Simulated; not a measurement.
Values are calculated unless marked as measured or tabulated.
Trend from Rf+ to Hs+: ionisation energy by Delta-SCF between NIST ground configurations, and size. Level of theory: non-relativistic Kohn-Sham, PBE, spin-polarised, spherical densities, point nucleus; open shells are filled with parallel spins first (spin-orbit coupling, left out, can overturn this in heavy ions) (a radial shooting solver on a logarithmic mesh with Libxc functionals).

species,configuration,IE (eV),NIST (eV),kind,-e(HOMO) (eV),r at 0.001 e/bohr^3 (bohr)
Rf+,[Rn] 5f14 6d1 7s2,16.884,14.35,theory,9.971 (7s),4.94
Db+,[Rn] 5f14 6d2 7s2,12.928,14,theory,10.226 (7s),4.87
Sg+,[Rn] 5f14 6d3 7s2,13.191,17.1,semi-emp.,10.435 (7s),4.80
Bh+,[Rn] 5f14 6d4 7s2,13.423,17.5,semi-emp.,10.615 (7s),4.73
Hs+,[Rn] 5f14 6d5 7s2,13.631,18.2,semi-emp.,10.776 (7s),4.67

Reference values: NIST Atomic Spectra Database (exp. = measured, semi-emp. = semi-empirical, theory = theoretical value adopted there). Relativity is left out here, which matters for elements this heavy. Open shells are spherical and high-spin; term and fine-structure splittings are not resolved.

Run times: 10 timed runs behind this needed 0.21 to 0.22 s of wall time each (median 0.21 s), on one thread (processor not recorded).
